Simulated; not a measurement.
# Energy profile

The step: C₂H₆AlF ([CH3][Al]([CH3])[F]) + HF → CH₃AlF₂ ([CH3][Al]([F])[F]) + CH₄; bonds formed: C2–H5; dative contacts that become bonds: Al1–F6; bonds broken: Al1–C2, H5–F6 (atoms numbered as in the saddle structure below).

```
12
angstrom
Al -0.4918 0.4193 0.2177
C 1.4375 0.0209 0.7595
C -1.1191 -0.0352 -1.5555
F -1.0822 1.7643 0.9852
H 0.2195 -0.8481 1.4389
F -0.7964 -1.0360 1.4726
H 1.8234 -0.5873 1.5940
H 1.8093 1.0253 0.9870
H 1.9532 -0.3558 -0.1275
H -0.7595 0.6824 -2.2994
H -0.7824 -1.0272 -1.8690
H -2.2115 -0.0224 -1.6035
```

Electronic energies by CCSD(T) at an estimated basis limit (MP2 extrapolated from triple and quadruple zeta, plus CCSD(T) − MP2 in triple zeta), on PBE0-D4/def2-TZVP structures; C₂H₇AlF₂, singlet; no counterpoise correction. Program: an electronic-structure code. Basis: def2-TZVPP and def2-QZVPP. Cores are frozen in the correlated methods. Extrapolation: Hartree–Fock as exp(−7.88 √X), correlation as X^−2.97.

Question: Give the profile in kJ/mol, counted from the separated reactants. (An estimate is asked for; the value comes from the calculation.)

Answer: Computed:
| point | kJ/mol |
| --- | --- |
| separated: C₂H₆AlF (linked as [CH3][Al]([CH3])[F]; Al1, C2, C3, F4, H7, H8, H9, H10, H11, H12; singlet) + HF (H5, F6; singlet) | 0.0 |
| start structure | -50.5 |
| saddle | -17.9 |
| end structure | -206.8 |
| separated: CH₃AlF₂ (linked as [CH3][Al]([F])[F]; Al1, C3, F4, F6, H10, H11, H12; singlet) + CH₄ (C2, H5, H7, H8, H9; singlet) | -192.0 |
The saddle lies below the separated reactants: the barrier is submerged.

T1 diagnostic: at most 0.013.

For scale, one of the runs: CCSD(T)/def2-TZVPP, 264 basis functions, launched by `dft run in.yaml --threads 8 --pin off --events-out ev --progress --plain --max-ram 19148MiB`. Hardware: 8 CPU threads of an Arm Neoverse V1, shared host. Wall time 2 min; peak host memory 6.7 GiB.
